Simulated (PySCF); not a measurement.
# AsH3Se2

AsH3Se2 is a small molecule, neutral, singlet. The structure, one conformer, was relaxed in the gas phase by PBE0-D3(BJ)/def2-SVP. No frequency run checks that it is a minimum.

SMILES: [SeH][AsH][SeH]

Coordinates in Å:
```
Se1     0.431    0.648    1.644
As2     0.218   -1.086    0.024
Se3    -0.084    0.060   -2.054
H4      1.901    0.617    1.585
H5     -1.266   -1.213    0.349
H6     -1.169    0.940   -1.593
```

Shieldings: GIAO PBE0/pcSseg-2. Shifts are against computed references at the same level: H TMS (σ 31.24 ppm).

Q: Give the isotropic shieldings and shifts of the distinct atoms.

A: 
```json
{"atoms": "Se1", "bonded to": "1 As + 1 H", "σ (ppm)": "1774.9", "δ (ppm)": "-"}
{"atoms": "As2", "bonded to": "2 Se + 1 H", "σ (ppm)": "1302.5", "δ (ppm)": "-"}
{"atoms": "Se3", "bonded to": "1 As + 1 H", "σ (ppm)": "1773.0", "δ (ppm)": "-"}
{"atoms": "H4", "bonded to": "1 Se", "σ (ppm)": "29.13", "δ (ppm)": "2.12"}
{"atoms": "H5", "bonded to": "1 As", "σ (ppm)": "25.12", "δ (ppm)": "6.12"}
{"atoms": "H6", "bonded to": "1 Se", "σ (ppm)": "28.77", "δ (ppm)": "2.48"}
```

Values are those of this one static structure; atoms that internal rotation interchanges would show their mean in an NMR spectrum.

Q: By CAM-B3LYP/def2-SVPD (TDDFT singlets, Tamm-Dancoff triplets, ionisation by delta-SCF), where does absorption start, and what does vertical ionisation take?

A: The lowest singlet lies at 4.13 eV (f 0.017), the strongest of the first 6 at 5.56 eV (f 0.045), the lowest triplet at 3.58 eV; vertical ionisation takes 8.89 eV.

Shieldings and excitations lack spin-orbit coupling, which matters at and next to atoms heavier than Zn.

Wall time of the runs with 6 atoms in the input: PBE0/pcSseg-2 NMR shielding, 49 s; TDDFT CAM-B3LYP/def2-SVPD, 1.9 min. They ran on one thread of Arm Neoverse N1. The times give a sense of scale, and aren't a controlled comparison. The hosts were shared with other jobs.
